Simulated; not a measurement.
AlEt2Me (C5H13Al). Total charge 0; singlet. Geometry PBE0-D4/def2-SVP; atoms count from 1.

```xyz
19

Al   -0.273    0.178    0.253
C     1.318    1.250   -0.215
C     1.125    2.099   -1.478
H     2.181    0.573   -0.357
H     1.588    1.908    0.632
H     2.026    2.683   -1.736
H     0.890    1.481   -2.362
H     0.302    2.825   -1.368
C    -0.501   -1.631   -0.506
C    -0.067   -2.753    0.448
H     0.071   -1.707   -1.448
H    -1.560   -1.780   -0.785
H    -0.204   -3.756    0.009
H     0.999   -2.674    0.722
H    -0.641   -2.740    1.390
C    -1.614    0.901    1.493
H    -1.331    0.667    2.536
H    -2.619    0.476    1.338
H    -1.692    1.999    1.433
```

Question: Estimate the Mulliken populations from the PBE0/def2-TZVP orbitals of the program.

Answer: 
| atom | charge (e) |
| --- | --- |
| Al1 | 0.54 |
| C2 | -0.37 |
| C3 | -0.41 |
| H4 | 0.12 |
| H5 | 0.12 |
| H6 | 0.12 |
| H7 | 0.12 |
| H8 | 0.12 |
| C9 | -0.37 |
| C10 | -0.41 |
| H11 | 0.12 |
| H12 | 0.11 |
| H13 | 0.12 |
| H14 | 0.12 |
| H15 | 0.13 |
| C16 | -0.61 |
| H17 | 0.14 |
| H18 | 0.14 |
| H19 | 0.14 |
Mulliken values depend strongly on the basis.

Question: And the Mayer bond orders between heavy atoms (over 0.3)?

Answer: Al1–C2 0.96 (1.97 Å); Al1–C9 0.96 (1.97 Å); Al1–C16 0.98 (1.96 Å); C2–C3 0.99 (1.54 Å); C9–C10 0.99 (1.54 Å).
